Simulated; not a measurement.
All-electron atom: As III in [Ar] 3d10 4s1 4p1 4d1 (not the ground configuration). All-electron calculation, scalar-relativistic Kohn-Sham, SCAN, spin-polarised, spherical densities, finite nucleus; open shells are filled with parallel spins first; meta-GGA in the generalised Kohn-Sham scheme; Fermi nuclear charge, rms radius 4.0968 fm. Program: a radial shooting solver on a logarithmic mesh with Libxc functionals.

Normalised radial functions P(r) = r R(r), r in bohr:

r,3d down
0.00405,0.0000
0.004677,0.0001
0.005359,0.0001
0.006189,0.0001
0.00709,0.0002
0.008189,0.0003
0.009382,0.0004
0.01083,0.0006
0.01241,0.0009
0.01434,0.0014
0.01642,0.0020
0.01897,0.0030
0.02173,0.0044
0.0251,0.0065
0.02875,0.0093
0.03321,0.0137
0.03804,0.0195
0.04394,0.0283
0.05034,0.0397
0.05813,0.0566
0.0666,0.0781
0.07692,0.1088
0.08812,0.1468
0.1018,0.1991
0.1166,0.2611
0.1347,0.3417
0.1543,0.4326
0.1782,0.5435
0.2041,0.6593
0.2357,0.7901
0.2701,0.9122
0.3119,1.0311
0.3574,1.1235
0.4127,1.1893
0.4728,1.2134
0.5461,1.1934
0.6256,1.1320
0.7225,1.0281
0.8278,0.9019
0.956,0.7512
1.095,0.6044
1.265,0.4543
1.449,0.3282
1.674,0.2175
1.917,0.1372
2.214,0.0774
2.537,0.0410
2.93,0.0186
3.357,0.0078
3.877,0.0027
4.441,0.0008
5.129,0.0002
5.877,0.0000
6.787,0.0000
7.776,0.0000
8.98,0.0000
10.29,0.0000

3d down: eigenvalue -67.424 eV, 0 radial nodes, <r> = 0.666 bohr, 90 % of the charge inside 1.11 bohr.

Empty levels of this run are not shown, since the potential may be unsettled where no density lies.

Run time: the calculation behind this needed 0.23 s of wall time on one thread (processor not recorded).
